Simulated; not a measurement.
All-electron atom: Ra59+ in [Ar] 3d10 4s1. All-electron calculation, non-relativistic Kohn-Sham, TPSS, spin-polarised, spherical densities, point nucleus; open shells are filled with parallel spins first (spin-orbit coupling, left out, can overturn this in heavy ions); meta-GGA in the generalised Kohn-Sham scheme; relativity is left out, which matters for an element this heavy. Program: a radial shooting solver on a logarithmic mesh with Libxc functionals.

Normalised radial functions P(r) = r R(r), r in bohr:

```
   r/bohr * 3p up, o 4s down (the largest magnitude, 2.74, reaches the edge; | marks zero, & curves that meet)
 0.001475                             * o
 0.002114                             *  o
 0.003006                             |*  o
 0.004309                             |*   o
 0.006176                             | *  o
 0.008781                             |   * o
  0.01259                             |    o*
  0.01804                             | o       *
  0.02565                           o |             *
  0.03677                     o       |               *
   0.0527                    o        |           *
  0.07494                          o *|
   0.1074           *                 |         o
    0.154  *                          |           o
   0.2189         *              o    |
   0.3138        o             *      |
   0.4497               o            *|
   0.6395                          o  *
   0.9166                             &
```

3p up: eigenvalue -6863.7 eV, 1 radial node at r = 0.0740 bohr, <r> = 0.166 bohr, 90 % of the charge inside 0.246 bohr. 4s down (empty): eigenvalue -3649.7 eV, 3 radial nodes at r = 0.0218, 0.0811, 0.203 bohr, <r> = 0.334 bohr, 90 % of the charge inside 0.469 bohr.

Run time: the calculation behind this needed 0.11 s of wall time on one thread (processor not recorded).
